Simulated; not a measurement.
Problem. All-electron atom: Rf IV in [Rn] 5f14 7s1. Calculated with a radial shooting solver on a logarithmic mesh with Libxc functionals: Dirac Kohn-Sham, AM05, spin-unpolarised, spherical densities, point nucleus.

Spin-orbit splittings of the eigenvalues, e(l+1/2) - e(l-1/2), with zeta = 2 splitting/(2l+1) and mean radii in bohr:

| shell | occ. | splitting (eV) | zeta (eV) | <r> j=l-1/2 | <r> j=l+1/2 |
|---|---|---|---|---|---|
| 2p | 6 | ? | ? | 0.03661 | 0.04865 |
| 3p | 6 | 1712 | 1141 | 0.1130 | 0.1345 |
| 3d | 10 | 317.3 | 126.9 | 0.1151 | 0.1211 |
| 4p | 6 | 473.2 | 315.5 | 0.2575 | 0.2979 |
| 4d | 10 | 81.62 | 32.65 | 0.2905 | 0.3018 |
| 4f | 14 | 23.20 | 6.628 | 0.2827 | 0.2880 |
| 5p | 6 | 127.4 | 84.95 | 0.5385 | 0.6225 |
| 5d | 10 | 18.53 | 7.411 | 0.6732 | 0.7011 |
| 5f | 14 | 3.008 | 0.8594 | 0.9227 | 0.9505 |
| 6p | 6 | 21.13 | 14.09 | 1.250 | 1.503 |
| 6d | 0 | 1.528 | 0.6114 | 2.058 | 2.163 |
| 7p | 0 | 3.275 | 2.183 | 3.108 | 3.587 |

Estimate the 2p splitting.

Solution. 7202 eV (zeta = 4801 eV).

Time and hardware: the run behind this took 0.47 s (wall time) on one thread (processor not recorded).
